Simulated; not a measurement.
**Nudged elastic band run: Cl4H2Si**

Input file:

```yaml
crystal:
  periodic: [false, false, false]
  atoms:
    - { symbol: Si, position_ang: [-0.587175, -0.518974, -0.549201] }
    - { symbol: H, position_ang: [0.737369, -0.434872, -1.185461] }
    - { symbol: Cl, position_ang: [-1.677345, -2.032378, -1.396763] }
    - { symbol: Cl, position_ang: [-0.359917, -0.946586, 1.460632] }
    - { symbol: Cl, position_ang: [-1.607362, 1.241995, -0.738847] }
    - { symbol: H, position_ang: [1.458255, 0.928963, 1.604748] }
    - { symbol: Cl, position_ang: [2.036177, 1.761752, 0.804892] }
basis:
  gaussian: { orbitals: def2-SVP }
hamiltonian:
  xc: r2scan
neb:
  order_check: false
  images: 6
  f_tol: 0.05
  max_iterations: 55
  climbing: false
  final_atoms:
    - { symbol: Si, position_ang: [-0.96746786, 0.40992405, -0.16052835] }
    - { symbol: H, position_ang: [2.29396353, -1.38441598, 0.41899646] }
    - { symbol: Cl, position_ang: [-0.56054474, -0.89917902, -1.67103605] }
    - { symbol: Cl, position_ang: [-0.97637015, -0.58295949, 1.62133749] }
    - { symbol: Cl, position_ang: [-2.79747933, 1.25696342, -0.47301242] }
    - { symbol: H, position_ang: [2.55225832, -0.67228902, 0.38547352] }
    - { symbol: Cl, position_ang: [0.45564222, 1.87185605, -0.12123064] }
  initial_path:
    images:
      - { positions_ang: [[-0.587175, -0.518974, -0.549201], [0.737369, -0.434872, -1.185461], [-1.677345, -2.032378, -1.396763], [-0.359917, -0.946586, 1.460632], [-1.607362, 1.241995, -0.738847], [1.458255, 0.928963, 1.604748], [2.036177, 1.761752, 0.804892]] }
      - { positions_ang: [[-0.57322088, -0.39840134, -0.40972776], [0.86382622, -0.54292353, -0.79266914], [-1.36253456, -1.78331724, -1.50417917], [-0.53775322, -0.92969739, 1.53981519], [-1.72122161, 1.25211635, -0.62646609], [1.53270694, 0.66424883, 1.20441155], [1.79819911, 1.73787431, 0.58881542]] }
      - { positions_ang: [[-0.55926677, -0.27782868, -0.27025451], [0.99028345, -0.65097507, -0.39987727], [-1.04772411, -1.53425647, -1.61159534], [-0.71558945, -0.91280877, 1.61899837], [-1.83508121, 1.26223771, -0.51408519], [1.60715888, 0.39953466, 0.8040751], [1.56022121, 1.71399662, 0.37273883]] }
      - { positions_ang: [[-0.54531265, -0.15725602, -0.13078127], [1.11674067, -0.7590266, -0.00708541], [-0.73291367, -1.28519571, -1.71901151], [-0.89342567, -0.89592016, 1.69818156], [-1.94894082, 1.27235906, -0.40170428], [1.68161082, 0.13482049, 0.40373865], [1.32224332, 1.69011894, 0.15666225]] }
      - { positions_ang: [[-0.5996402, -0.0245563, -0.0752566], [1.33911132, -0.89467574, 0.2221228], [-0.57337077, -1.12331014, -1.75819337], [-0.9814904, -0.84397352, 1.72113949], [-2.11895758, 1.27449741, -0.36372792], [1.83789701, -0.0939298, 0.22955659], [1.09645264, 1.70584809, 0.02435902]] }
      - { positions_ang: [[-0.72224942, 0.12027048, -0.10368052], [1.65739539, -1.05792248, 0.28774735], [-0.56909543, -1.04859977, -1.72914093], [-0.97978365, -0.75696884, 1.68787215], [-2.3451315, 1.26865275, -0.40015609], [2.07601744, -0.28671621, 0.2815289], [0.88284917, 1.76118407, -0.02417087]] }
      - { positions_ang: [[-0.84485864, 0.26509727, -0.13210444], [1.97567946, -1.22116923, 0.35337191], [-0.56482008, -0.9738894, -1.70008849], [-0.9780769, -0.66996417, 1.65460482], [-2.57130542, 1.26280808, -0.43658425], [2.31413788, -0.47950261, 0.33350121], [0.66924569, 1.81652006, -0.07270075]] }
      - { positions_ang: [[-0.96746786, 0.40992405, -0.16052835], [2.29396353, -1.38441598, 0.41899646], [-0.56054474, -0.89917902, -1.67103605], [-0.97637015, -0.58295949, 1.62133749], [-2.79747933, 1.25696342, -0.47301242], [2.55225832, -0.67228902, 0.38547352], [0.45564222, 1.87185605, -0.12123064]] }
```

Command:

```bash
$ dft run input.yaml --threads 2 --pin off --max-ram 3072MiB --backend cpu --events-out ev --progress --plain --runs-dir out
```

Output, in part (warnings, iteration lines, the closing report on the highest movable image, with atoms numbered from 0):

```
NEB end point (image 0): max|allowed force component| = 2.427e-2 eV/Å (the criterion of neb.relax_end_points is 1.000e-2)
NEB end point (image 7): max|allowed force component| = 1.233e-2 eV/Å (the criterion of neb.relax_end_points is 1.000e-2)
NEB iter   1: max|band force component| = 3.336e0 eV/Å  barrier→ = 2.4097 eV  barrier← = 3.0098 eV  Δτ_max = 0.2000 Å  (206 SCF iters)
NEB iter   2: max|band force component| = 1.857e0 eV/Å  barrier→ = 2.0144 eV  barrier← = 2.6145 eV  Δτ_max = 0.2000 Å  (194 SCF iters)
NEB iter   3: max|band force component| = 2.702e0 eV/Å  barrier→ = 1.5299 eV  barrier← = 2.1300 eV  Δτ_max = 0.1010 Å  (179 SCF iters)
NEB iter   4: max|band force component| = 1.849e0 eV/Å  barrier→ = 1.4677 eV  barrier← = 2.0679 eV  Δτ_max = 0.1008 Å  (171 SCF iters)
NEB iter   5: max|band force component| = 1.148e0 eV/Å  barrier→ = 1.5572 eV  barrier← = 2.1574 eV  Δτ_max = 0.0993 Å  (169 SCF iters)
NEB iter   6: max|band force component| = 5.158e-1 eV/Å  barrier→ = 1.6047 eV  barrier← = 2.2049 eV  Δτ_max = 0.1333 Å  (170 SCF iters)
NEB iter   7: max|band force component| = 7.290e-1 eV/Å  barrier→ = 1.6295 eV  barrier← = 2.2296 eV  Δτ_max = 0.0675 Å  (169 SCF iters)
NEB iter   8: max|band force component| = 3.770e-1 eV/Å  barrier→ = 1.6218 eV  barrier← = 2.2219 eV  Δτ_max = 0.0672 Å  (171 SCF iters)
NEB iter   9: max|band force component| = 2.336e-1 eV/Å  barrier→ = 1.5721 eV  barrier← = 2.1723 eV  Δτ_max = 0.0676 Å  (168 SCF iters)
NEB iter  10: max|band force component| = 3.476e-1 eV/Å  barrier→ = 1.4800 eV  barrier← = 2.0801 eV  Δτ_max = 0.0337 Å  (169 SCF iters)
NEB iter  11: max|band force component| = 3.558e-1 eV/Å  barrier→ = 1.4158 eV  barrier← = 2.0159 eV  Δτ_max = 0.0169 Å  (169 SCF iters)
NEB iter  12: max|band force component| = 2.512e-1 eV/Å  barrier→ = 1.3818 eV  barrier← = 1.9819 eV  Δτ_max = 0.0169 Å  (172 SCF iters)
NEB iter  13: max|band force component| = 1.604e-1 eV/Å  barrier→ = 1.3564 eV  barrier← = 1.9566 eV  Δτ_max = 0.0339 Å  (174 SCF iters)
NEB iter  14: max|band force component| = 1.692e-1 eV/Å  barrier→ = 1.2860 eV  barrier← = 1.8862 eV  Δτ_max = 0.0169 Å  (168 SCF iters)
NEB iter  15: max|band force component| = 1.233e-1 eV/Å  barrier→ = 1.2506 eV  barrier← = 1.8508 eV  Δτ_max = 0.0169 Å  (172 SCF iters)
NEB iter  16: max|band force component| = 1.032e-1 eV/Å  barrier→ = 1.2188 eV  barrier← = 1.8189 eV  Δτ_max = 0.0169 Å  (172 SCF iters)
NEB iter  17: max|band force component| = 1.132e-1 eV/Å  barrier→ = 1.1883 eV  barrier← = 1.7885 eV  Δτ_max = 0.0169 Å  (173 SCF iters)
NEB iter  18: max|band force component| = 1.027e-1 eV/Å  barrier→ = 1.1609 eV  barrier← = 1.7611 eV  Δτ_max = 0.0337 Å  (165 SCF iters)
NEB iter  19: max|band force component| = 9.877e-2 eV/Å  barrier→ = 1.1071 eV  barrier← = 1.7073 eV  Δτ_max = 0.0675 Å  (170 SCF iters)
NEB iter  20: max|band force component| = 7.130e-2 eV/Å  barrier→ = 1.1628 eV  barrier← = 1.7629 eV  Δτ_max = 0.0432 Å  (169 SCF iters)
NEB iter  21: max|band force component| = 8.419e-2 eV/Å  barrier→ = 1.1708 eV  barrier← = 1.7710 eV  Δτ_max = 0.0216 Å  (157 SCF iters)
NEB iter  22: max|band force component| = 7.786e-2 eV/Å  barrier→ = 1.1790 eV  barrier← = 1.7791 eV  Δτ_max = 0.0216 Å  (165 SCF iters)
NEB iter  23: max|band force component| = 7.178e-2 eV/Å  barrier→ = 1.1890 eV  barrier← = 1.7891 eV  Δτ_max = 0.0216 Å  (170 SCF iters)
NEB iter  24: max|band force component| = 7.799e-2 eV/Å  barrier→ = 1.1864 eV  barrier← = 1.7865 eV  Δτ_max = 0.0216 Å  (171 SCF iters)
NEB iter  25: max|band force component| = 9.295e-2 eV/Å  barrier→ = 1.1768 eV  barrier← = 1.7769 eV  Δτ_max = 0.0216 Å  (172 SCF iters)
NEB iter  26: max|band force component| = 1.074e-1 eV/Å  barrier→ = 1.1561 eV  barrier← = 1.7563 eV  Δτ_max = 0.0216 Å  (173 SCF iters)
NEB iter  27: max|band force component| = 1.185e-1 eV/Å  barrier→ = 1.1501 eV  barrier← = 1.7503 eV  Δτ_max = 0.0216 Å  (171 SCF iters)
NEB iter  28: max|band force component| = 1.280e-1 eV/Å  barrier→ = 1.1301 eV  barrier← = 1.7302 eV  Δτ_max = 0.0431 Å  (172 SCF iters)
NEB iter  29: max|band force component| = 1.300e-1 eV/Å  barrier→ = 1.1795 eV  barrier← = 1.7797 eV  Δτ_max = 0.0864 Å  (171 SCF iters)
NEB iter  30: max|band force component| = 9.889e-2 eV/Å  barrier→ = 1.3056 eV  barrier← = 1.9058 eV  Δτ_max = 0.0638 Å  (172 SCF iters)
NEB iter  31: max|band force component| = 1.232e-1 eV/Å  barrier→ = 1.3524 eV  barrier← = 1.9526 eV  Δτ_max = 0.0319 Å  (161 SCF iters)
NEB iter  32: max|band force component| = 8.418e-2 eV/Å  barrier→ = 1.3200 eV  barrier← = 1.9202 eV  Δτ_max = 0.0319 Å  (168 SCF iters)
NEB iter  33: max|band force component| = 6.817e-2 eV/Å  barrier→ = 1.2934 eV  barrier← = 1.8935 eV  Δτ_max = 0.0319 Å  (169 SCF iters)
NEB iter  34: max|band force component| = 5.921e-2 eV/Å  barrier→ = 1.2393 eV  barrier← = 1.8395 eV  Δτ_max = 0.0319 Å  (168 SCF iters)
NEB iter  35: max|band force component| = 7.901e-2 eV/Å  barrier→ = 1.1950 eV  barrier← = 1.7951 eV  Δτ_max = 0.0159 Å  (163 SCF iters)
NEB iter  36: max|band force component| = 4.260e-2 eV/Å  barrier→ = 1.1813 eV  barrier← = 1.7814 eV  Δτ_max = 0.0000 Å  (320 SCF iters)
Total energy: -57981.90880944 eV, -2130.7958471975 hartree
Atom 0 at    -0.427471     0.063072     0.012820 Å, force    -0.043475     0.649044     0.301055 eV/Å
Atom 1 at     1.326376    -0.693192    -0.397106 Å, force     0.581404    -0.295077    -0.018198 eV/Å
Atom 2 at    -0.732325    -1.504925    -1.381753 Å, force     0.462063     0.502758     0.251328 eV/Å
Atom 3 at    -0.865551    -0.851665     1.785688 Å, force    -0.015906     0.000432     0.032423 eV/Å
Atom 4 at    -1.822826     1.368237    -0.719501 Å, force    -0.408614     0.107463    -0.023274 eV/Å
Atom 5 at     1.590048    -0.040315    -0.024532 Å, force     0.097646    -0.964672    -0.403337 eV/Å
Atom 6 at     0.931751     1.658687     0.724385 Å, force    -0.673118     0.000052    -0.139996 eV/Å
Dipole moment:     0.229827    -0.158235    -0.063160 e Å
```

The forces met the threshold. Neighbouring images differ by up to 1.2 eV, so the band resolves the path poorly. No image climbed, so the highest image needn't sit at the top of the path. A band with more images between the same ends climbed to 1.75 eV, so this one has probably stepped over the top. The orbitals stay closed-shell, which can raise the energy where a bond breaks towards radicals; this wasn't checked here.

Final band (atoms are numbered from 1 in the order of the input):

```tsv
image	path coordinate (Å)	energy (eV)	Si1–H2 (Å)	H6–Cl7 (Å)	Si1–Cl7 (Å)
0	0.00	0.00	1.47	1.29	3.73
1	0.92	0.05	1.47	1.29	3.67
2	1.83	0.16	1.48	1.29	3.50
3	2.75	1.09	1.54	1.36	2.77
4	3.66	1.18	1.95	1.97	2.21
5	4.58	-0.03	2.68	2.34	2.07
6	5.49	-0.54	3.33	2.81	2.04
7	6.41	-0.60	3.77	3.34	2.04
```

Time of the run: 14 min on 2 threads of Intel(R) Xeon(R) Platinum 8488C (Sapphire Rapids), on a shared host, peak memory 0.19 GiB.
